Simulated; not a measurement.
Computed with an electronic-structure code on PBE0-D4/def2-TZVP structures; ΔE is electronic, products minus reactants. CCSD(T)/CBS adds triple-zeta CCSD(T) − MP2 to the extrapolated MP2 energy (def2 sets, frozen cores). DFT in def2-TZVPP. B3LYP here is the variant with VWN-RPA as its local correlation; programs differ in this. For Se outer-core shells are correlated without core-valence functions, which leaves a few kJ/mol of doubt a bond. Scalar relativity is left out up to krypton.

Reaction (isomerisation): `C=C1[Se][SiH]1[SiH3]` → `[SiH3]C1=C[Se][SiH2]1`

| level | ΔE (kJ/mol) | difference from CCSD(T)/CBS |
| --- | --- | --- |
| B3LYP-D4 | -39.7 | 9.0 |
| ωB97X-V | -50.8 | -2.1 |
| B2PLYP | -45.2 | 3.5 |
| PBE | -26.1 | 22.6 |
| r2SCAN | -34.8 | 13.9 |
| PBE0 | -36.7 | 12.0 |
| B3LYP | -37.0 | 11.7 |
| MP2/def2-TZVPP | -56.2 | -7.5 |
| SCS-MP2/def2-TZVPP | -57.2 | -8.5 |
| CCSD/def2-TZVPP | -52.1 | -3.4 |
| CCSD(T)/def2-TZVPP | -49.6 | -0.9 |
| HF/def2-QZVPP | -63.5 | -14.8 |
| MP2/def2-QZVPP | -55.9 | -7.2 |
| SCS-MP2/def2-QZVPP | -57.2 | -8.5 |
| HF/CBS(def2) | -63.6 | -14.9 |
| CCSD/CBS(def2) | -51.1 | -2.4 |
| CCSD(T)/CBS | -48.7 | 0 |

Largest T1 diagnostic among the species: 0.013.

In def2-TZVPP, CCSD(T) changes the Hartree–Fock value by +13.0 kJ/mol (the triples alone add +2.4 kJ/mol) and MP2 changes it by +6.4 kJ/mol. From PBE to PBE0 (25 % exact exchange), in def2-TZVPP and without D4, ΔE moves by −10.6 kJ/mol.

CCSD(T)/CBS has its own doubt, a few kJ/mol and more with outer-core shells, so smaller differences from it don't rank the levels.

Wall times of runs on species here (11 atoms): PBE0-D4/def2-TZVPP single point (2 runs), 4.9 to 8.5 s each; wB97X-V/def2-TZVPP single point (2 runs), 12 to 21 s each; MP2/def2-QZVPP single point (2 runs), 40 to 63 s each; CCSD(T)/def2-TZVPP single point (2 runs), 5.4 to 9.2 min each. They ran on 4 threads of Arm Neoverse N1 or Arm Neoverse V2. The hosts were shared, so the times are rough. The program was a development build.
